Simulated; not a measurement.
Rf3+, configuration [Rn] 5f14 7s0.75 6f0.25 (fractional occupations, a model configuration).

Method: Dirac Kohn-Sham, Wu-Cohen GGA, spin-unpolarised, spherical densities, point nucleus; open shells fill j = l - 1/2 first; computed with a radial shooting solver on a logarithmic mesh with Libxc functionals.

Energy parts (eV):
| part | energy |
|---|---|
| total | -1055118.95 |
| kinetic | 1415909.36 |
| electron-nucleus | -2836835.27 |
| Hartree | 382235.44 |
| exchange-correlation | -16428.48 |

Orbitals (lengths in bohr, moments of r in powers of bohr; <r^-3> diverges for s and p1/2):
\begin{tabular}{lrrrrr}
orbital & occ. & eigenvalue (eV) & <r^-3> & <r^4> & small-component weight \\ \hline
1s1/2 & 2 & -157802.4 & - & 9.756e-08 & 1.72e-01 \\
2s1/2 & 2 & -30980.73 & - & 0.00001235 & 4.16e-02 \\
2p1/2 & 2 & -29961.04 & - & 6.778e-06 & 4.18e-02 \\
2p3/2 & 4 & -22750.18 & 55700 & 0.00001646 & 3.32e-02 \\
3s1/2 & 2 & -8133.665 & - & 0.0004410 & 1.45e-02 \\
3p1/2 & 2 & -7675.925 & - & 0.0003658 & 1.45e-02 \\
3p3/2 & 4 & -5961.542 & 14600 & 0.0006949 & 1.19e-02 \\
3d3/2 & 4 & -5284.661 & 2631 & 0.0004256 & 1.18e-02 \\
3d5/2 & 6 & -4967.267 & 1863 & 0.0005052 & 1.12e-02 \\
4s1/2 & 2 & -2237.116 & - & 0.008471 & 5.51e-03 \\
4p1/2 & 2 & -2024.897 & - & 0.008382 & 5.40e-03 \\
4p3/2 & 4 & -1551.332 & 4120 & 0.01470 & 4.42e-03 \\
4d3/2 & 4 & -1229.898 & 715.3 & 0.01439 & 4.20e-03 \\
4d5/2 & 6 & -1148.256 & 490.4 & 0.01661 & 3.98e-03 \\
4f5/2 & 6 & -724.7559 & 129.6 & 0.01471 & 3.63e-03 \\
4f7/2 & 8 & -701.5599 & 119.0 & 0.01573 & 3.54e-03 \\
5s1/2 & 2 & -552.1044 & - & 0.1326 & 1.98e-03 \\
5p1/2 & 2 & -462.8862 & - & 0.1510 & 1.86e-03 \\
5p3/2 & 4 & -335.8426 & 1096 & 0.2689 & 1.47e-03 \\
5d3/2 & 4 & -208.7447 & 165.8 & 0.3956 & 1.24e-03 \\
5d5/2 & 6 & -190.2678 & 111.1 & 0.4661 & 1.16e-03 \\
6s1/2 & 2 & -106.3930 & - & 2.989 & 4.97e-04 \\
6p1/2 & 2 & -78.6757 & - & 4.519 & 4.08e-04 \\
6p3/2 & 4 & -57.6186 & 169.1 & 9.436 & 2.80e-04 \\
5f5/2 & 6 & -48.0081 & 17.62 & 1.985 & 6.95e-04 \\
5f7/2 & 8 & -45.0039 & 15.68 & 2.273 & 6.61e-04 \\
7s1/2 & 0.75 & -28.4359 & - & 90.16 & 9.46e-05 \\
6f5/2 & 0.25 & -10.4343 & 0.3824 & 830.2 & 2.66e-05 \\
6f7/2 & 0 & -10.3686 & 0.3714 & 860.4 & 2.68e-05 \\
\end{tabular}

The highest occupied level is 6f5/2 at -10.434 eV. Summed over all electrons, <r^2> = 54.89 bohr^2, which gives a Langevin (diamagnetic) susceptibility term of -43.5 x 10^-6 cm^3/mol.

Timing: the calculation behind this took 0.27 s of wall time on one thread (processor not recorded).
